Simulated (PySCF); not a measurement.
N2, charge -1, doublet, geometry from GFN2-xTB (a state made from the parent by changing its charge; the spin is typed, not shown lowest) (a gas-phase anion, which may not be bound at this level); CASSCF(7,6)/cc-pVDZ (PySCF).

Starting point, a job that works:

Input for PySCF:
```python
from pyscf import gto, scf, mcscf
import numpy

mol = gto.Mole()
mol.atom = '''
    N    -0.00000000   -0.00000000   -0.60546700
    N     0.00000000    0.00000000    0.60546700
'''
mol.basis = 'cc-pvdz'
mol.charge = -1
mol.spin = 1
mol.verbose = 4
mol.build()

mf = scf.ROHF(mol)
mf.kernel()
mc = mcscf.CASSCF(mf, 6, 7)
mc.fix_spin_(ss=0.75)
mc.kernel()
occ = numpy.linalg.eigvalsh(mc.fcisolver.make_rdm1(mc.ci, mc.ncas, mc.nelecas))[::-1]
ss = mc.fcisolver.spin_square(mc.ci, mc.ncas, mc.nelecas)[0]
print('natural occupations', occ.round(4), ' <S^2>', round(ss, 4))
```

It converges to -108.91932 Eh.

Edit:
```diff
 mf.kernel()
-mc = mcscf.CASSCF(mf, 6, 7)
+mc = mcscf.CASSCF(mf, 7, 6)
 mc.fix_spin_(ss=0.75)
```

**Question.** Predict the outcome of the edited job.

**Answer.** The numbers of orbitals and electrons are swapped; PySCF takes orbitals first. The run stops with an error: `AssertionError`.

Edit:
```diff
 mf.kernel()
-mc = mcscf.CASSCF(mf, 6, 7)
+mc = mcscf.CASSCF(mf, 6, 8)
 mc.fix_spin_(ss=0.75)
```

**Question.** What does the program do after this edit?

**Answer.** The active electrons leave an odd number for the core. The run stops with an error: `AssertionError`.

Edit:
```diff
 mc.fix_spin_(ss=0.75)
+mc.max_cycle_macro = 1
 mc.kernel()
```

**Question.** What happens when this is run?

**Answer.** max_cycle_macro is too small. The run doesn't converge: `1-step CASSCF not converged,   1 macro ( 21 JK   4 micro) steps`.
